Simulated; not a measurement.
Species: Fm80+. Configuration: [Ar] 3d2 (the NIST ground configuration). All-electron calculation, non-relativistic Kohn-Sham, LDA (Slater exchange, Perdew-Wang correlation), spin-unpolarised, spherical densities, point nucleus; relativity is left out, which matters for an element this heavy. Program: a radial shooting solver on a logarithmic mesh with Libxc functionals.

Radial electron density D(r) = 4 pi r^2 rho(r):

```
   r/bohr * D(r) (the largest magnitude, 167, reaches the edge; | marks zero)
 0.001624 |     *
 0.002064 |       *
 0.002603 |           *
 0.003309 |                *
 0.004173 |                      *
 0.005305 |                            *
  0.00669 |                                  *
 0.008505 |                                       *
  0.01073 |                                          *
  0.01353 |                                         *
   0.0172 |                                       *
  0.02169 |                                       *
  0.02757 |                                           *
  0.03477 |                                                   *
   0.0442 |                                                      *
  0.05574 |                                              *
  0.07085 |                                *
  0.08936 |                          *
   0.1136 |                             *
   0.1433 |                           *
   0.1821 |               *
   0.2297 |    *
   0.2896 |*
   0.3682 *
   0.4643 *
```

D(r) has 3 maxima, at r = 0.0113, 0.0425, 0.123 bohr, and minima at 0.0195, 0.0901 bohr, inside which lie 1.94, 10.91 electrons.

The calculation behind this took 0.06 s of wall time on one thread (processor not recorded).
